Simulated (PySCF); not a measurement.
Job file and geometry (Å, from GFN2-xTB) of an NMR shielding run on SMILES CC/C=[CH]/[GaH][Br], C$_{4}$H$_{8}$BrGa, GIAO PBE0/pcSseg-1 NMR shielding, non-relativistic, gas phase in PySCF 2.14.0, density-fitted response routines; density fitting, a coarse starting grid and PySCF grid level 2 are the driver's defaults:

```
$ OMP_NUM_THREADS=1 python probes_run.py task.json out

{"job": {"kind": "nmr", "xc": "PBE0", "basis": "pcSseg-1"}, "charge": 0, "multiplicity": 1}
C     -2.096012    -0.300617     0.739728
C     -1.225189     0.666355    -0.061966
C      0.220673     0.313992     0.075213
C      1.050045     0.024685    -0.924902
Ga     2.947149    -0.447833    -0.473741
Br     3.530459    -0.486764     1.735683
H     -3.143709    -0.024641     0.652152
H     -1.973733    -1.316399     0.369946
H     -1.819449    -0.282254     1.791333
H     -1.374954     1.679754     0.321625
H     -1.519509     0.651394    -1.113526
H      0.577180     0.287327     1.106600
H      0.694774     0.048723    -1.951644
H      4.131597    -0.814194    -1.448593
```

Q: What does the program print?

A: 
```
coarse grid: 55248 points
cycle   1  E = -4654.9253319934  dE = -1.324e+00  |g| = 1.223e+00  |ddm| = 3.484e+00
cycle   2  E = -4654.8461367559  dE =  7.920e-02  |g| = 1.278e+00  |ddm| = 1.330e+00
cycle   3  E = -4655.0365796276  dE = -1.904e-01  |g| = 2.157e-01  |ddm| = 9.450e-01
cycle   4  E = -4655.0425150015  dE = -5.935e-03  |g| = 4.661e-02  |ddm| = 1.625e-01
cycle   5  E = -4655.0427677073  dE = -2.527e-04  |g| = 1.874e-02  |ddm| = 4.263e-02
cycle   6  E = -4655.0428545651  dE = -8.686e-05  |g| = 4.568e-03  |ddm| = 1.778e-02
cycle   7  E = -4655.0428592863  dE = -4.721e-06  |g| = 1.229e-03  |ddm| = 4.776e-03
final grid: 114176 points
cycle   8  E = -4655.0427821050  dE =  2.873e-07  |g| = 1.684e-03  |ddm| = 3.064e-03
cycle   9  E = -4655.0427811846  dE =  9.203e-07  |g| = 2.529e-03  |ddm| = 3.560e-03
cycle  10  E = -4655.0427828216  dE = -1.637e-06  |g| = 3.077e-04  |ddm| = 2.208e-03
cycle  11  E = -4655.0427828462  dE = -2.457e-08  |g| = 3.139e-05  |ddm| = 2.629e-04
cycle  12  E = -4655.0427828463  dE = -1.473e-10  |g| = 9.892e-06  |ddm| = 2.930e-05
converged SCF energy = -4655.0427828463

GIAO shielding tensors (ppm)
atom      isotropic    diamagn.    paramagn.     s11        s22        s33       span
  0 C      170.479     247.202     -76.723    160.935    164.959    185.542     24.607
  1 C      150.124     247.445     -97.322    138.385    142.298    169.688     31.303
  2 C       15.663     259.158    -243.495   -110.922     10.994    146.918    257.840
  3 C       47.205     257.488    -210.282    -53.604     44.545    150.675    204.279
  4 Ga    1244.358    2635.598   -1391.240   1147.243   1259.852   1325.979    178.735
  5 Br    2547.509    3126.412    -578.903   1950.016   2699.839   2992.673   1042.657
  6 H       30.411      28.187       2.224     26.029     27.456     37.749     11.720
  7 H       30.787      30.231       0.556     27.091     29.280     35.991      8.900
  8 H       30.455      30.041       0.414     26.388     29.220     35.758      9.370
  9 H       29.215      30.208      -0.993     25.509     27.934     34.202      8.693
 10 H       29.550      31.701      -2.151     25.457     29.480     33.712      8.255
 11 H       24.505      34.391      -9.886     20.197     21.305     32.014     11.817
 12 H       24.920      32.324      -7.404     23.028     23.953     27.780      4.752
 13 H       24.994      25.568      -0.574     18.724     19.851     36.406     17.682
```

Relativistic effects, spin–orbit coupling among them, are left out; they matter for Br, Ga and for the light atoms bonded to it.

Size and cost of the density-fitted run: 190 basis functions, 52 s wall time on 1 thread of an Arm Neoverse N1, shared host; peak memory 0.82 GiB.
